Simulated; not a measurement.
A structure relaxed at PBE0-D4/def2-TZVP, charge 0, multiplicity 1:

```csv
atom,x (Å),y (Å),z (Å)
O1,1.5819,-0.5576,0.7571
C2,0.3246,-0.0107,0.6407
F3,0.2932,1.2167,1.2844
Si4,-0.2878,0.2286,-1.1564
Se5,-0.8325,-1.2829,1.6040
H6,2.1946,-0.0625,0.2012
H7,-1.6522,0.8062,-1.1347
H8,-0.2673,-1.0834,-1.8425
H9,0.6578,1.1637,-1.8306
H10,-2.0123,-0.4181,1.4769
```

Task: Give its formula and SMILES.

Result: CH5FOSeSi, `OC(F)([SiH3])[SeH]`.

Task: Summarise the bond lengths by kind.

Result: 1 × C–O 1.376 Å; 1 × H–O 0.964 Å; 1 × C–F 1.386 Å; 1 × C–Si 1.914 Å; 1 × C–Se 1.971 Å; 3 × H–Si 1.481 to 1.491 Å; 1 × H–Se 1.468 Å.

All numbers were calculated with an electronic-structure code.

Wall time of a run on this molecule: PBE0-D4/def2-TZVP vibrational analysis, 2.7 min. It ran on 4 threads of virtual AMD Turin. Shared host; development build.
